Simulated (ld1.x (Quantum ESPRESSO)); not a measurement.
**astatine, TM: configuration errors across variants**

| Item | Value |
| --- | --- |
| Element | astatine |
| Generator | ld1.x (Quantum ESPRESSO) 7.5 |
| Type | norm-conserving Troullier–Martins (Kleinman–Bylander form) |
| Functional | LDA (PZ) |
| Relativity | scalar-relativistic |
| Frozen core | [Xe] 4f14 |
| Valence charge | 17 |
| Reference configuration | 5d10 6s1.5 6p5.5 |
| Partial waves | 6p (bound): rc 1.65 bohr; 5d (bound): rc 1.90 bohr; 5f channel at 0.05 Ry: rc 1.85 bohr; 6s (bound): rc 1.40 bohr |
| Local potential | the s channel |
| Core correction | Bessel-smoothed model core, default radius (core density twice the valence density) |

All-electron excitation energies from the reference (eV): (1) 5d10 6s2 6p5 -6.447; (2) 5d10 6s2 6p4 4.245; (3) 5d10 6s2 6p3 23.207; (4) 5d10 6s2 6p2 51.162; (5) 5d10 6s2 6p1 88.684; (6) 5d10 6s1 6p6 6.534; (7) 5d10 6s1 6p5 17.885; (8) 5d10 6s1.5 6p5.5 spin -0.118; (9) 5d10 6s2 6p5 spin -6.558.

Spin tests fill each open shell by Hund’s rule, majority spin first.

The default core radius of the base comes out at 0.78 bohr.

Errors AE − PS in meV (a dash: test not solved or not reliable):

| change | (1) | (2) | (3) | (4) | (5) | (6) | (7) | (8) | (9) | bound ghosts |
| --- | --- | --- | --- | --- | --- | --- | --- | --- | --- | --- |
| base | +0.8 | -5.0 | -8.1 | -6.2 | +0.1 | -1.3 | -0.9 | +0.1 | +1.0 | none |
| core correction none | +2.5 | -3.0 | -3.9 | +4.0 | +25 | +0.6 | +1.5 | +6.1 | +4.2 | none |
| core correction Bessel-smoothed model core inside 0.80 bohr | +0.8 | -5.0 | -8.1 | -6.1 | +0.2 | -1.3 | -1.0 | +0.1 | +1.0 | none |
| core correction Bessel-smoothed model core inside 0.98 bohr | +0.8 | -4.9 | -8.0 | -6.1 | +0.3 | -1.3 | -0.9 | +0.2 | +1.1 | none |
| core correction Bessel-smoothed model core inside 1.18 bohr | +0.9 | -4.9 | -8.0 | -6.0 | +0.4 | -1.3 | -0.9 | +0.2 | +1.1 | none |
| core correction Bessel-smoothed model core inside 1.32 bohr | +0.9 | -4.9 | -7.9 | -5.9 | +0.5 | -1.3 | -0.9 | +0.3 | +1.1 | none |
| core correction Bessel-smoothed model core inside 1.54 bohr | +1.0 | -4.7 | -7.8 | -5.7 | +0.9 | -1.1 | -0.7 | +0.6 | +1.3 | none |
| core correction Bessel-smoothed model core inside 1.62 bohr | +1.0 | -4.7 | -7.7 | -5.5 | +1.2 | -1.0 | -0.7 | +0.9 | +1.3 | none |

Task: Give the same row for: core correction Bessel-smoothed model core inside 0.62 bohr.

Result: +0.8, -5.0, -8.2, -6.2, 0.0, -1.4, -1.0, +0.1, +1.0; bound ghosts: none.

Time and hardware: 9 timed runs behind this took 2.9 to 3 s of wall time each (median 2.9 s), on one thread (processor not recorded).
